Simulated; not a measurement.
`CB(O)[SiH3]` + H₂ → `CBO` + SiH₄ at 400 K and 1 bar (hydrogenolysis of a B–Si bond).

Gas-phase electronic energies from the program, PBE0-D4/def2-TZVP geometries. CBS: MP2 limit from def2 TZ/QZ plus the TZ coupled-cluster correction, frozen cores. This one scheme is used for every species. Each species was taken in one conformer, which may not be the lowest.

| species | CCSD(T)/CBS energy (Eh) | H − E (kJ/mol) | S (J/(mol·K)) |
| --- | --- | --- | --- |
| `CB(O)[SiH3]` | -431.35573 | 242.7 | 372.5 |
| H₂ | -1.17544 | 38.0 | 139.0 |
| `CBO` | -141.08489 | 189.7 | 293.8 |
| SiH₄ | -291.46306 | 96.9 | 218.6 |

H − E and S are ideal-gas, rigid-rotor, harmonic terms from PBE0-D4/def2-TZVP, for one conformer and one mirror image of each species. For small species the MP2-based limit differs from directly extrapolated CCSD(T) by up to some mEh (0.8 for H₂); such offsets cancel only in part. 1 Eh = 2625.50 kJ/mol, R = 8.31446 J/(mol·K).

Task: By hand: ΔE, ΔH, ΔS and ΔG.

Result: ΔE = (-141.08489) + (-291.46306) − (-431.35573) − (-1.17544) = -0.01678 Eh = -44.1 kJ/mol. Δ(H − E) = 189.7 + 96.9 − 242.7 − 38.0 = 5.9, so ΔH = -38.2 kJ/mol. ΔS = 293.8 + 218.6 − 372.5 − 139.0 = 0.9 J/(mol·K). ΔG = -38.2 − 400 × (0.9)/1000 = -38.6 kJ/mol.

Task: By hand: the equilibrium constant, and the temperature at which ΔG would vanish if ΔH and ΔS stayed fixed.

Result: log₁₀ K = −ΔG/(RT ln 10) = 5.0. ΔH and −TΔS have one sign here, so there is no such temperature.

The number of gas molecules stays the same, so ΔS is small and ΔH decides. A doubt of 5 kJ/mol in ΔE shifts log₁₀ K by 0.7 here. Other conformers and mirror images would add mixing entropy, several J/(mol·K) or more a flexible species. Modes under 60 cm⁻¹, often nearly free rotors, make the harmonic entropy too high. These are equilibria of isolated gas molecules and say nothing of rates. Largest T1 diagnostic: 0.013 (customary marks: 0.02 for closed shells, 0.045 for open ones).

ΔS is within the doubt of such terms, so its sign, and with it that verdict, could turn.

Wall-clock times of runs on species here (2 to 11 atoms): PBE0-D4/def2-TZVP relaxation (4 runs), 0.15 to 63 s each; PBE0-D4/def2-TZVP vibrational analysis (4 runs), 0.15 s to 3.1 min each. They ran on 2 threads of Intel Xeon Platinum 8259CL (where recorded). Some hosts were shared, so the times are rough. The program was a development build.
